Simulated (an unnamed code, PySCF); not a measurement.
Gas-phase reaction R1 + R2 → P1, each structure at its B3LYP-D3(BJ)/def2-TZVP stationary point, reached from a drawn start (curvature not checked).
R1: MoO3 (SMILES [O]=[Mo](=[O])=[O]), charge 0, multiplicity 1.
R2, ClNa (SMILES [Na][Cl]) (charge 0, multiplicity 1):
```xyz
2

Na    -1.1816     0.0000     0.0000
Cl     1.1816     0.0000     0.0000
```
P1, ClMoNaO3 (SMILES [Na+].[O]=[Mo](=[O])([O-])[Cl]) (charge 0, multiplicity 1):
```xyz
6

Mo     0.000    -0.477     0.095
O      1.353     0.629     0.051
O     -1.353     0.629     0.051
O      0.000    -1.361     1.547
Cl     0.000    -1.861    -1.744
Na     0.000     2.440     0.000
```

P less R. No zero-point or thermal terms; no spin–orbit coupling. One arrangement of each flexible species, with no search for the lowest. No counterpoise correction.

Cores are frozen in the correlated methods.

Codes used: unnamed code (Gaussian orbitals); PySCF for the D3/D4 terms. All values are computed, each at the level named. Elements past Kr take the def2 small-core potentials, without spin–orbit coupling.

PBE/def2-TZVPPD gives -82.32 kcal/mol for the reaction energy.

### Question
How do the other levels lie against it? Give each less PBE: PBE-D3(BJ)/def2-TZVPPD, r2SCAN/def2-TZVPPD, PBE0/def2-TZVPPD, wB97M-V/def2-TZVPPD, B2PLYP/def2-TZVPPD, MP2/def2-QZVPPD, CCSD(T)/def2-TZVPPD.

### Answer
PBE-D3(BJ)/def2-TZVPPD -2.13; r2SCAN/def2-TZVPPD -6.63; PBE0/def2-TZVPPD -4.02; wB97M-V/def2-TZVPPD -5.68; B2PLYP/def2-TZVPPD 1.50; MP2/def2-QZVPPD 2.14; CCSD(T)/def2-TZVPPD -1.45 kcal/mol. 2 of 7 lie above PBE; the widest gap is to r2SCAN/def2-TZVPPD.

The unnamed code is an electronic-structure program.
